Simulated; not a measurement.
Trial structure: Stibine (intended: SMILES [SbH3]), bond Sb1-H4 stretched by 1.4 A.

```xyz
4

Sb    -0.2714     0.0292     0.9530
H     -1.1665    -1.0132    -0.0383
H     -0.7557     1.3096    -0.0290
H      2.1936    -0.3257    -0.8856
```
Charge 0, spin multiplicity 1.

The numbers are results of frozen-core CCSD(T)/def2-TZVP with def2 ECPs, restricted, not measurements.

After 9 energy evaluations the energy has fallen by 57.6 kcal/mol and the intended bonds are there. Against the start: Newly counted as bonds: Sb1–H4 (3.10 → 1.70 Å). The end point (C3v): minimum.

Final geometry:
```xyz
4

Sb     0.1391    -0.0279     0.7005
H     -0.9234    -1.0847    -0.1028
H     -0.5320     1.3227    -0.0848
H      1.3163    -0.2102    -0.5127
```

Frozen orbitals beyond the core potentials: 4. Bonds are judged by distance (1.2 times the sum of covalent radii, 1.32 for bridging hydrogen, 1.5 where pieces are held stiffly; atoms across a flat four-ring of two O, N, S or halogen bridges, and doubly bridged s-block atoms, are not joined).
